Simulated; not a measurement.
The numbers below are computed, except where a source is named.
Q: The mean radii <r> (bohr) of the occupied orbitals of an atom or ion are listed with their occupations. Code: a radial shooting solver on a logarithmic mesh with Libxc functionals. Model: non-relativistic Kohn-Sham, TPSS, spin-polarised, spherical densities, point nucleus; meta-GGA in the generalised Kohn-Sham scheme.

orbital  occ.      <r>
1s down     1  0.01608
1s up       1  0.01608
2s up       1  0.06724
2s down     1  0.06723
2p up       3  0.05669
2p down     3  0.05669
3s up       1   0.1664
3s down     1   0.1662
3p up       3   0.1577
3p down     3   0.1575
3d up       5   0.1365
3d down     5   0.1363
4s up       1   0.3407
4s down     1   0.3413
4p up       3   0.3378
4p down     3   0.3385
4d up       5   0.3283
4d down     5   0.3292
4f up       7   0.3032
4f down     1   0.3043

Name the element and its charge. Open shells, if any, are filled with parallel spins first.

A: Z = 94, plutonium, charge +40: Pu40+ in [Kr] 4d10 4f8. The 1s radius gives Z: for a bare nucleus <r> = 1.5/Z, 0.01596 bohr for Z = 94, and screening makes it slightly larger (0.01608 here). The occupations add up to 54, and the charge is Z minus that.

The run behind this took 0.15 s on one thread (processor not recorded).
